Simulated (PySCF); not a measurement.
Precursor series Y CH3-Br. Gas-phase values, no solvent. One relaxed conformer stands for each flexible species; it need not be the lowest.

The HOMO–LUMO gap from two functionals at the same geometries (PBE-D3(BJ)/def2-SVP), both in PySCF: PBE-D3(BJ)/def2-TZVP and B3LYP-D3(BJ)/def2-TZVP. B3LYP has the VWN-RPA correlation part, as in Gaussian. 

```csv
species,PBE-D3(BJ)/def2-TZVP (eV),B3LYP-D3(BJ)/def2-TZVP (eV)
0 of 3 CH3 replaced by Br ([Y(CH3)3]),2.77,4.05
1 of 3 CH3 replaced by Br ([Y(CH3)2(Br)]),2.78,4.13
2 of 3 CH3 replaced by Br ([Y(CH3)(Br)2]),2.84,4.26
3 of 3 CH3 replaced by Br ([Y(Br)3]),3.52,4.90
```

Over these rows, drawn at random from the members with no instability flagged (it was tested for open shells, ions and some series alone), PBE minus B3LYP-D3(BJ): mean -1.36 eV, from -1.42 eV to -1.29 eV.
